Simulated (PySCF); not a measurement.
HO₂, doublet, at a GFN2-xTB geometry.

The PySCF input:
```python
from pyscf import gto, scf, dft

mol = gto.Mole()
mol.atom = '''
    O     0.06734955    0.70545160   -0.04079075
    O     0.02832837   -0.59600105   -0.02035813
    H    -0.76542330   -0.87560443    0.48919096
'''
mol.basis = '6-31g'
mol.spin = 1
mol.verbose = 4
mol.build()

mf = dft.UKS(mol)
mf.xc = 'camb3lyp'
mf.kernel()
```

Problem. What does this run give for the total energy, number of basis functions, <S^2>?

Solution. 
```yaml
total_energy: -150.7996 Eh
number_of_basis_functions: 20
"<S^2>": 0.752
```

These values belong to the state on which the SCF converged, which isn't shown to be the lowest.
